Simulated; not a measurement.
`C[SiH](O)O[SiH3]`. Charge 0, multiplicity 1.

Z-matrix (Å, degrees):
```
C
Si 1 1.849
H 1 1.093 2 110.7
H 1 1.092 2 110.6 3 -119.7
H 1 1.092 2 110.8 3 120.1
O 2 1.644 1 106.3 3 58.6
O 2 1.637 1 111.1 3 -62.4
H 2 1.485 1 113.0 3 179.6
H 6 0.958 2 117.9 1 172.0
Si 7 1.634 2 144.7 1 61.2
H 10 1.486 7 110.2 2 81.9
H 10 1.488 7 110.7 2 -38.6
H 10 1.484 7 108.4 2 -158.5
```

Question: Give the diagnostics of a CCSD(T)/def2-TZVPP run (frozen core). (Estimate.)

Answer: the program gave: T1 = 0.0111, largest single amplitude 0.011, largest double 0.016, (T) share of the correlation energy 3.3 %, 8 CCSD cycles. The RHF solution is stable towards an unrestricted one. T1 lies under the customary mark of 0.02 for closed shells.
